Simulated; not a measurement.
Computed with an electronic-structure code on PBE0-D4/def2-TZVP structures; ΔE is electronic, products minus reactants. CBS: MP2 limit from def2 TZ/QZ plus the TZ coupled-cluster correction, frozen cores. This one scheme is used for every species. DFT in def2-TZVPP. One conformer a species, not always the lowest.

`CO[SiH2]N` + acetic acid → `CO[SiH2]OC(C)=O` + NH₃  (ligand exchange at the Si–N bond)

`CO[SiH2]N`:

Cartesian coordinates in Å:
```
C 0.151 0.001 -1.724
O -0.867 -0.147 -0.765
Si -0.559 -0.489 0.814
N 0.346 0.668 1.680
H 0.778 0.875 -1.511
H 0.795 -0.886 -1.770
H -0.313 0.140 -2.702
H 0.242 -1.742 0.892
H -1.910 -0.613 1.401
H 1.345 0.612 1.769
H -0.008 1.580 1.916
```

`CC(=O)O`:

Cartesian coordinates in Å:
```
C 0.528 -0.669 0.443
C -0.272 0.516 0.004
O -0.524 1.482 0.670
O -0.699 0.383 -1.266
H -0.077 -1.573 0.362
H 1.391 -0.795 -0.213
H 0.856 -0.528 1.470
H -1.203 1.183 -1.470
```

`CO[SiH2]OC(C)=O`:

Z-matrix (Å, degrees):
```
C
O 1 1.410
H 1 1.097 2 111.6
H 1 1.091 2 108.3 3 -119.4
H 1 1.094 2 110.9 3 121.3
Si 2 1.628 1 123.9 3 -45.2
O 6 1.695 2 105.5 1 -65.7
H 6 1.481 2 110.5 1 50.8
H 6 1.472 2 106.5 1 176.5
C 7 1.338 6 115.8 2 -178.1
C 10 1.494 7 113.3 6 -179.2
O 10 1.206 7 121.3 6 0.9
H 11 1.092 10 109.6 7 -58.1
H 11 1.092 10 109.6 7 59.3
H 11 1.087 10 110.0 7 -179.5
```

NH₃:

Cartesian coordinates in Å:
```
N -0.056 0.259 0.094
H 0.922 0.150 -0.143
H -0.275 -0.448 0.785
H -0.590 0.038 -0.737
```

```tsv
level	ΔE (kJ/mol)
B2PLYP	-31.8
r2SCAN	-30.8
```

Question: What does CCSD(T)/CBS give? (Best estimate.)

Answer: Computed: -35.5 kJ/mol. The listed levels differ from it by 3.7, 4.7 kJ/mol.

Largest T1 diagnostic among the species: 0.015.

The D4 term adds −4.9 kJ/mol with B3LYP and −3.0 kJ/mol with PBE0; it sums over pairs of atoms, weighted by their polarisabilities, and B3LYP, whose exchange is more repulsive, gets the larger term.

B3LYP here is the variant with VWN-RPA as its local correlation; programs differ in this.

CCSD(T)/CBS has its own doubt, a few kJ/mol and more with outer-core shells, so smaller differences from it don't rank the levels.

Wall times of runs on species here (4 to 15 atoms): PBE0-D4/def2-TZVPP single point (4 runs), 0.46 to 3.4 s each on 2 threads, plus one NVIDIA H100 GPU for one of the runs; CCSD(T)/def2-TZVPP single point (4 runs), 1.6 to 15 s each on 2 threads, plus one NVIDIA H100 GPU for 2 of the runs; PBE0-D4/def2-TZVP relaxation (4 runs), 2.4 to 38 s each on 2 threads, plus one NVIDIA H100 GPU for 2 of the runs; PBE0-D4/def2-TZVP vibrational analysis (2 runs), 7.5 to 43 s each on 2 threads. The processor was AMD EPYC 7R13 (where recorded). Some hosts and some GPUs were shared, and the program was a development build.
